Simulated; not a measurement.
`OB[CH2][AlH2]` + `[AlH2][SH]` → `OBS` + `[AlH2][CH2][AlH2]`  (redistribution)

Program: an electronic-structure code. Geometries: PBE0-D4/def2-TZVP. ΔE: electronic, gas phase. CBS: MP2 limit from def2 TZ/QZ plus the TZ coupled-cluster correction, frozen cores. This one scheme is used for every species. DFT in def2-TZVPP. B3LYP here is the variant with VWN-RPA as its local correlation; programs differ in this. Each species was taken in one conformer, which may not be the lowest.

**Question.** Is it downhill or uphill in electronic energy at CCSD(T)/CBS, and by how much? (Estimate.)

**Answer.** Computed: Uphill: ΔE = +52.4 kJ/mol.

**Question.** What do these levels give: r2SCAN-D4, PBE0-D4, B3LYP-D4, r2SCAN0-D4, BLYP, r2SCAN, PBE0, CAM-B3LYP, LC-ωPBE, CCSD(T)/def2-SVP, MP2/def2-QZVPP, MP2/CBS(def2)? (Estimate.)

**Answer.** Computed: r2SCAN-D4 50.6, PBE0-D4 51.5, B3LYP-D4 52.0, r2SCAN0-D4 52.7, BLYP 50.2, r2SCAN 50.6, PBE0 51.7, CAM-B3LYP 53.4, LC-ωPBE 52.1, CCSD(T)/def2-SVP 49.4, MP2/def2-QZVPP 51.9, MP2/CBS(def2) 52.4 kJ/mol.

Largest T1 diagnostic among the species: 0.013.

Leaving LDA and LC-ωPBE aside and taking each functional with its dispersion term where it has one, the values, not all of them listed here, spread over 7.2 kJ/mol, from revPBE-D4 to BHLYP-D4. At CCSD(T), def2-SVP lies −3.0 kJ/mol from the extrapolated value and def2-TZVPP −1.0 kJ/mol.

Wall-clock times of runs on species here (5 to 10 atoms): CCSD(T)/def2-SVP single point (4 runs), 0.5 to 3.7 s each; BHLYP-D4/def2-TZVPP single point (4 runs), 0.95 to 3.9 s each; PBE0-D4/def2-TZVP relaxation (4 runs), 6 to 91 s each; CCSD(T)/def2-QZVPP single point, 59 s. They ran on 2 threads of Arm Neoverse V1 or Arm Neoverse V2 (where recorded). Some hosts were shared with other jobs. The program was a development build.
